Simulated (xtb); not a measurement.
xtb input (GFN1-xTB):

```bash
xtb mol.xyz --gfn 1 --sp --chrg 1 --uhf 0
```
mol.xyz:
```
3

Cu    -0.00000000    -0.00000000    -0.82799153
C      0.00000000     0.00000000     1.07847032
O      0.00000000     0.00000000     2.19261656
```

Output:

```
           -------------------------------------------------
          |                Calculation Setup                |
           -------------------------------------------------

           -------------------------------------------------
          |                 G F N 1 - x T B                 |
           -------------------------------------------------

        Reference                      10.1021/acs.jctc.7b00118
      * Hamiltonian:
        H0-scaling (s, p, d)           1.850000    2.250000    2.000000
        zeta-weighting                 0.000000
      * Dispersion:
        s8                             2.400000
        a1                             0.630000
        a2                             5.000000
        s9                             0.000000
      * Repulsion:
        kExp                           1.500000
        rExp                           1.000000
      * Coulomb:
        alpha                          2.000000
        third order                    atomic
        anisotropic                    false
      * Halogen bond correction:
        rad-scale                      1.300000
        damping                        0.440000

          ...................................................
          :                      SETUP                      :
          :.................................................:
          :  # basis functions                  18          :
          :  # atomic orbitals                  17          :
          :  # shells                            7          :
          :  # electrons                        20          :
          :  # halogen bonds                     0          :
          :  max. iterations                   250          :
          :  Hamiltonian                  GFN1-xTB          :
          :  restarted?                      false          :
          :  GBSA solvation                  false          :
          :  PC potential                    false          :
          :  electronic temp.          300.0000000     K    :
          :  accuracy                    1.0000000          :
          :  -> integral cutoff          0.2500000E+02      :
          :  -> integral neglect         0.1000000E-07      :
          :  -> SCF convergence          0.1000000E-05 Eh   :
          :  -> wf. convergence          0.2000000E-04 e    :
          :  Broyden damping             0.4000000          :
          :  net charge                          1          :
          :  unpaired electrons                  0          :
          ...................................................

 iter      E             dE          RMSdq      gap      omega  full diag
   1    -10.7592071 -0.107592E+02  0.137E+01    3.14       0.0  T
   2    -10.8064707 -0.472636E-01  0.845E+00    2.51       1.0  T
   3    -10.8006704  0.580022E-02  0.396E+00    2.72       1.0  T
   4    -10.8183594 -0.176890E-01  0.448E-02    2.56       1.3  T
   5    -10.8183661 -0.672266E-05  0.121E-02    2.58       4.8  T
   6    -10.8183664 -0.278380E-06  0.348E-03    2.58      16.6  T
   7    -10.8183664 -0.298234E-08  0.132E-04    2.58     436.9  T
   8    -10.8183664 -0.505818E-10  0.207E-06    2.58   27955.6  T

   *** convergence criteria satisfied after 8 iterations ***

         #    Occupation            Energy/Eh            Energy/eV
      -------------------------------------------------------------
         1        2.0000           -1.1173995             -30.4060
       ...           ...                  ...                  ...
         4        2.0000           -0.9111552             -24.7938
         5        2.0000           -0.7952379             -21.6395
         6        2.0000           -0.6723035             -18.2943
         7        2.0000           -0.6723035             -18.2943
         8        2.0000           -0.6700214             -18.2322
         9        2.0000           -0.6700214             -18.2322
        10        2.0000           -0.6632213             -18.0472 (HOMO)
        11                         -0.5683409             -15.4653 (LUMO)
        12                         -0.5683409             -15.4653
        13                         -0.5464452             -14.8695
        14                         -0.3917366             -10.6597
        15                         -0.3917366             -10.6597
       ...                                ...                  ...
        17                          0.8110815              22.0707
      -------------------------------------------------------------
                  HL-Gap            0.0948804 Eh            2.5818 eV
             Fermi-level           -0.6157811 Eh          -16.7563 eV

 SCC (total)                   0 d,  0 h,  0 min,  0.002 sec
 SCC setup                      ...        0 min,  0.000 sec (  3.770%)
 Dispersion                     ...        0 min,  0.000 sec (  2.183%)
 classical contributions        ...        0 min,  0.000 sec (  1.114%)
 integral evaluation            ...        0 min,  0.000 sec ( 20.922%)
 iterations                     ...        0 min,  0.001 sec ( 41.300%)
 molecular gradient             ...        0 min,  0.001 sec ( 22.944%)
 printout                       ...        0 min,  0.000 sec (  7.385%)

         :::::::::::::::::::::::::::::::::::::::::::::::::::::
         ::                     SUMMARY                     ::
         :::::::::::::::::::::::::::::::::::::::::::::::::::::
         :: total energy             -10.730228982370 Eh    ::
         :: gradient norm              0.010398793873 Eh/a0 ::
         :: HOMO-LUMO gap              2.581826092116 eV    ::
         ::.................................................::
         :: SCC energy               -10.818366417047 Eh    ::
         :: -> electrostatic           0.163359101463 Eh    ::
         :: repulsion energy           0.088668877905 Eh    ::
         :: dispersion energy         -0.000531443228 Eh    ::
         :: halogen bond corr.         0.000000000000 Eh    ::
         :: add. restraining           0.000000000000 Eh    ::
         :: total charge               1.000000000000 e     ::
         :::::::::::::::::::::::::::::::::::::::::::::::::::::

           -------------------------------------------------
          |                Property Printout                |
           -------------------------------------------------

    * Orbital Energies and Occupations

         #    Occupation            Energy/Eh            Energy/eV
      -------------------------------------------------------------
         1        2.0000           -1.1173995             -30.4060
         2        2.0000           -0.9420861             -25.6355
         3        2.0000           -0.9111552             -24.7938
         4        2.0000           -0.9111552             -24.7938
         5        2.0000           -0.7952379             -21.6395
         6        2.0000           -0.6723035             -18.2943
         7        2.0000           -0.6723035             -18.2943
         8        2.0000           -0.6700214             -18.2322
         9        2.0000           -0.6700214             -18.2322
        10        2.0000           -0.6632213             -18.0472 (HOMO)
        11                         -0.5683409             -15.4653 (LUMO)
        12                         -0.5683409             -15.4653
        13                         -0.5464452             -14.8695
        14                         -0.3917366             -10.6597
        15                         -0.3917366             -10.6597
        16                          0.0260287               0.7083
        17                          0.8110815              22.0707
      -------------------------------------------------------------
Note: The following floating-point exceptions are signalling: IEEE_DENORMAL
normal termination of xtb
                  HL-Gap            0.0948804 Eh            2.5818 eV
             Fermi-level           -0.6157811 Eh          -16.7563 eV

  Mulliken/CM5 charges         n(s)   n(p)   n(d)
     1Cu    0.68923  0.74597   0.291  0.201  9.818
     2C     0.43137  0.42548   1.310  2.259  0.000
     3O    -0.12060 -0.17144   1.707  4.414  0.000

Wiberg/Mayer (AO) data.
largest (>0.10) Wiberg bond orders for each atom

 ---------------------------------------------------------------------------
     #   Z sym  total        # sym  WBO       # sym  WBO       # sym  WBO
 ---------------------------------------------------------------------------
     1  29 Cu   0.937 --     2 C    0.834     3 O    0.104
     2   6 C    3.297 --     3 O    2.464     1 Cu   0.834
     3   8 O    2.568 --     2 C    2.464     1 Cu   0.104
 ---------------------------------------------------------------------------

Topologies differ in total number of bonds
Writing topology from bond orders to xtbtopo.mol

 dipole moment from electron density (au)
     X       Y       Z
   0.0000  -0.0000  -1.4542  total (Debye):    3.696

           -------------------------------------------------
          | TOTAL ENERGY              -10.730228982370 Eh   |
          | GRADIENT NORM               0.010398793873 Eh/α |
          | HOMO-LUMO GAP               2.581826092116 eV   |
           -------------------------------------------------

------------------------------------------------------------------------
------------------------------------------------------------------------
 total:
 SCF:
```
